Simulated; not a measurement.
Results of a calculation; reference values are marked as such.
The mean radii <r> (bohr) of the occupied orbitals of an atom or ion are listed with their occupations. Code: a radial shooting solver on a logarithmic mesh with Libxc functionals. Model: scalar-relativistic Kohn-Sham, PW91, spin-polarised, spherical densities, point nucleus.

| orbital | occ. | <r> |
|---|---|---|
| 1s down | 1 | 0.01157 |
| 1s up | 1 | 0.01157 |
| 2s up | 1 | 0.04856 |
| 2s down | 1 | 0.04856 |
| 2p up | 3 | 0.04692 |
| 2p down | 3 | 0.04692 |
| 3s up | 1 | 0.1258 |
| 3s down | 1 | 0.1258 |
| 3p up | 3 | 0.1329 |
| 3p down | 3 | 0.1329 |
| 3d up | 5 | 0.1216 |
| 3d down | 5 | 0.1216 |
| 4s up | 1 | 0.2698 |
| 4s down | 1 | 0.2698 |
| 4p up | 3 | 0.2959 |
| 4p down | 3 | 0.2959 |
| 4d up | 5 | 0.3057 |
| 4d down | 5 | 0.3056 |
| 4f up | 7 | 0.2945 |
| 4f down | 7 | 0.2945 |
| 5s up | 1 | 0.5445 |
| 5s down | 1 | 0.5444 |
| 5p up | 3 | 0.6209 |
| 5p down | 3 | 0.6207 |
| 5d up | 5 | 0.7148 |
| 5d down | 5 | 0.7146 |
| 6s up | 1 | 1.189 |
| 6s down | 1 | 1.191 |
| 6p up | 3 | 1.504 |
| 6p down | 3 | 1.507 |
| 5f up | 7 | 1.005 |
| 5f down | 6 | 1.008 |

Name the element and its charge. Open shells, if any, are filled with parallel spins first.

Answer. Z = 102, nobelium, charge +3: No3+ in [Rn] 5f13. The 1s radius gives Z: for a bare nucleus <r> = (2 gamma + 1)/(2Z) with gamma = sqrt(1 - (Z/c)^2), 0.01145 bohr for Z = 102, and screening makes it slightly larger (0.01157 here). The occupations add up to 99, and the charge is Z minus that.

Time and hardware: the run behind this took 0.54 s (wall time) on one thread (processor not recorded).
